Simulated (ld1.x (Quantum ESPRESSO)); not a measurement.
# Before and after: TM potential for Rn (Z = 86)

```
Element                 : radon
Generator               : ld1.x (Quantum ESPRESSO) 7.5
Type                    : norm-conserving Troullier–Martins (Kleinman–Bylander form)
Functional              : PBE
Relativity              : scalar-relativistic
Frozen core             : [Xe] 4f14 5d10
Valence charge          : 8
Reference configuration : 6s2 6p6
Partial waves           : 6p (bound): rc 1.60 bohr; 6d channel at 0.05 Ry: rc 1.55 bohr; 6s (bound): rc 1.45 bohr
Local potential         : the s channel
Core correction         : none
```

Change: core correction a·sin(br)/r model core inside 0.76 bohr.

Cutoffs: the cutoffs (Ry, on a coarse ladder) from which the occupation-weighted sum of valence levels, in a spherical-Bessel basis at the reference potential, stays within 10 and 1 mRy of its value at 400 Ry; they do not see the model core or the augmentation charge, which bear on the density cutoff. Errors are all-electron minus pseudo energies relative to the spin-unpolarised reference configuration.

How do hardness, ghosts and transferability respond?

The potential gets neither clearly harder nor softer (90 Ry and 180 Ry → 90 Ry and 180 Ry); both files keep a bound ghost (d); of the 6 tests that both files solve, the error grows in 4 and shrinks in 0 by more than 15 % and 0.3 meV (median size 20.9 → 26.6 meV). A model core, the more so a compact one, raises the density cutoff, which this test does not measure.

| quantity | base | changed |
| --- | --- | --- |
| cutoff, loose | 90 Ry | 90 Ry |
| cutoff, tight | 180 Ry | 180 Ry |
| bound ghosts | d | d |
| error for 6s2 6p5, meV [ΔE 11.75 eV] | -6.1 | -6.4 |
| error for 6s2 6p4, meV [ΔE 32.13 eV] | -22 | -26 |
| error for 6s2 6p3, meV [ΔE 61.84 eV] | -57 | -81 |
| error for 6s2 6p5.5, meV [ΔE 4.85 eV] | -2.3 | -2.4 |
| error for 6s1 6p6, meV [ΔE 26.72 eV] | +20 | -27 |
| error for 6s2 6p2, meV [ΔE 101.42 eV] | -116 | -209 |
| s: phases at 1.76 bohr within 0.05 rad from the reference energy up to (Ry; the scan ends near 5) | 1.7 | 1.7 |
| p: phases at 1.76 bohr within 0.05 rad from the reference energy up to (Ry; the scan ends near 5) | 0.8 | 0.8 |
| d: phases at 1.76 bohr within 0.05 rad from the reference energy up to (Ry; the scan ends near 5) | 2.9 | 2.9 |

 A true bound ghost makes a file unfit for plane-wave use even where its test errors are small: the radial tests pick states by their node count and pass the ghost by.

Of two timed runs behind this, the shorter took 1.6 s of wall time and the longer 2.2 s, on one thread (processor not recorded).
